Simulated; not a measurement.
## Nudged elastic band run: B₁₆CN₁₆O

Input file:

```yaml
crystal:
  lattice:
    - [10.04, 0.0, 0.0]
    - [-5.02, 8.694895, 0.0]
    - [0.0, 0.0, 11.0]
  atoms:
    - { symbol: B, position: [-0.00329854, 0.00341553, 0.08480134] }
    - { symbol: "N", position: [0.1633614, 0.08674105, 0.08476997] }
    - { symbol: B, position: [-0.00321497, 0.25341002, 0.08402258] }
    - { symbol: "N", position: [0.16336205, 0.33673245, 0.08375463] }
    - { symbol: B, position: [-0.00333645, 0.50343243, 0.08280166] }
    - { symbol: "N", position: [0.16332471, 0.58672493, 0.08344891] }
    - { symbol: B, position: [-0.00332564, 0.7534078, 0.08422952] }
    - { symbol: "N", position: [0.16335576, 0.83673291, 0.08448084] }
    - { symbol: B, position: [0.24668145, 0.00343193, 0.08480207] }
    - { symbol: "N", position: [0.41335719, 0.08673764, 0.08489122] }
    - { symbol: B, position: [0.2466802, 0.25341429, 0.08454931] }
    - { symbol: "N", position: [0.41335366, 0.33673335, 0.08477151] }
    - { symbol: B, position: [0.2466843, 0.50330959, 0.08402949] }
    - { symbol: "N", position: [0.41333222, 0.58672192, 0.08465786] }
    - { symbol: B, position: [0.24670265, 0.7534494, 0.08416807] }
    - { symbol: "N", position: [0.41334396, 0.83673177, 0.0847593] }
    - { symbol: B, position: [0.4966818, 0.00341272, 0.0848557] }
    - { symbol: "N", position: [0.66336287, 0.08675076, 0.08475302] }
    - { symbol: B, position: [0.49666277, 0.25341322, 0.08480123] }
    - { symbol: "N", position: [0.663362, 0.33673903, 0.0844768] }
    - { symbol: B, position: [0.49667952, 0.50339335, 0.08480341] }
    - { symbol: "N", position: [0.6633602, 0.58673171, 0.08474685] }
    - { symbol: B, position: [0.49668158, 0.75337581, 0.08481997] }
    - { symbol: "N", position: [0.66335503, 0.83673979, 0.08496523] }
    - { symbol: B, position: [0.74671934, 0.00341335, 0.08481538] }
    - { symbol: "N", position: [0.91337282, 0.08676266, 0.08465108] }
    - { symbol: B, position: [0.74664484, 0.25339174, 0.08415679] }
    - { symbol: "N", position: [0.91336917, 0.33676994, 0.0834328] }
    - { symbol: B, position: [0.74668737, 0.50342065, 0.08422727] }
    - { symbol: "N", position: [0.91337011, 0.58672486, 0.08339613] }
    - { symbol: B, position: [0.74669251, 0.75340253, 0.08484007] }
    - { symbol: "N", position: [0.91336309, 0.83673475, 0.08474684] }
    - { symbol: C, position: [1.0449281, 0.45357097, 0.37134037] }
    - { symbol: O, position: [0.98131374, 0.51724754, 0.39450578] }
basis:
  ecutwfc: 420.0
kpoints:
  mp_grid: { grid: [2, 2, 1] }
hamiltonian:
  xc: pbe
  dispersion: d3bj
scf:
  occupations: { method: fermi_dirac, width: 0.02 }
  lower_state_search: "off"
neb:
  images: 3
  f_tol: 0.05
  initial_path: linear
  max_iterations: 67
  final_atoms:
    - { symbol: B, position: [-0.00330749, 0.00340253, 0.08484007] }
    - { symbol: "N", position: [0.16336309, 0.08673475, 0.08474684] }
    - { symbol: B, position: [-0.00328066, 0.25341335, 0.08481538] }
    - { symbol: "N", position: [0.16337282, 0.33676266, 0.08465108] }
    - { symbol: B, position: [-0.00335516, 0.50339174, 0.08415679] }
    - { symbol: "N", position: [0.16336917, 0.58676994, 0.0834328] }
    - { symbol: B, position: [-0.00331263, 0.75342065, 0.08422727] }
    - { symbol: "N", position: [0.16337011, 0.83672486, 0.08339613] }
    - { symbol: B, position: [0.24667436, 0.0034078, 0.08422952] }
    - { symbol: "N", position: [0.41335576, 0.08673291, 0.08448084] }
    - { symbol: B, position: [0.24670146, 0.25341553, 0.08480134] }
    - { symbol: "N", position: [0.4133614, 0.33674105, 0.08476997] }
    - { symbol: B, position: [0.24678503, 0.50341002, 0.08402258] }
    - { symbol: "N", position: [0.41336205, 0.58673245, 0.08375463] }
    - { symbol: B, position: [0.24666355, 0.75343243, 0.08280166] }
    - { symbol: "N", position: [0.41332471, 0.83672493, 0.08344891] }
    - { symbol: B, position: [0.49670265, 0.0034494, 0.08416807] }
    - { symbol: "N", position: [0.66334396, 0.08673177, 0.0847593] }
    - { symbol: B, position: [0.49668145, 0.25343193, 0.08480207] }
    - { symbol: "N", position: [0.66335719, 0.33673764, 0.08489122] }
    - { symbol: B, position: [0.4966802, 0.50341429, 0.08454931] }
    - { symbol: "N", position: [0.66335366, 0.58673335, 0.08477151] }
    - { symbol: B, position: [0.4966843, 0.75330959, 0.08402949] }
    - { symbol: "N", position: [0.66333222, 0.83672192, 0.08465786] }
    - { symbol: B, position: [0.74668158, 0.00337581, 0.08481997] }
    - { symbol: "N", position: [0.91335503, 0.08673979, 0.08496523] }
    - { symbol: B, position: [0.7466818, 0.25341272, 0.0848557] }
    - { symbol: "N", position: [0.91336287, 0.33675076, 0.08475302] }
    - { symbol: B, position: [0.74666277, 0.50341322, 0.08480123] }
    - { symbol: "N", position: [0.913362, 0.58673903, 0.0844768] }
    - { symbol: B, position: [0.74667952, 0.75339335, 0.08480341] }
    - { symbol: "N", position: [0.9133602, 0.83673171, 0.08474685] }
    - { symbol: C, position: [1.2949281, 0.70357097, 0.37134037] }
    - { symbol: O, position: [1.23131374, 0.76724754, 0.39450578] }
  order_check: true
```

Launched with:

```bash
$ dft run input.yaml --threads 2 --pin off --max-ram 5120MiB --backend cpu --events-out ev --progress --plain --runs-dir out
```

Output, in part (warnings, iteration lines):

```
NEB end point (image 0): max|allowed force component| = 6.346e-3 eV/Å (the criterion of neb.relax_end_points is 1.000e-2)
NEB end point (image 4): max|allowed force component| = 6.346e-3 eV/Å (the criterion of neb.relax_end_points is 1.000e-2)
NEB iter   1: max|band force component| = 3.898e-2 eV/Å  barrier→ = 0.0020 eV  barrier← = 0.0020 eV  CI = image 2  CI's point: of a kind that is not told: the force calls were inconclusive, a negative curvature could not be distinguished from the path's own, the only one lies far off the path, or fixed occupations may fill a level only in part  Δτ_max = 0.0000 Å  (318 SCF iters)
```

The run converged. The top lies less than 8 meV above the higher end, about what the thresholds resolve: the motion is nearly free. By the program's own check the climbing image is of a kind that is not told: the force calls were inconclusive, a negative curvature could not be distinguished from the path's own, the only one lies far off the path, or fixed occupations may fill a level only in part (lowest curvatures found: -0.01 and 0.00 eV/Å²). Limits of this set-up: slab without dipole correction.

Final band:

| image | path coordinate (Å) | energy (eV) |
| --- | --- | --- |
| 0 | 0.00 | 0.000 |
| 1 | 0.86 | 0.001 |
| 2 | 1.72 | 0.002 |
| 3 | 2.58 | 0.001 |
| 4 | 3.44 | 0.000 |

The run took 7.5 min on 2 threads of AMD EPYC 7R13 Processor (Zen 3), on a shared host, peak memory 2.7 GiB.
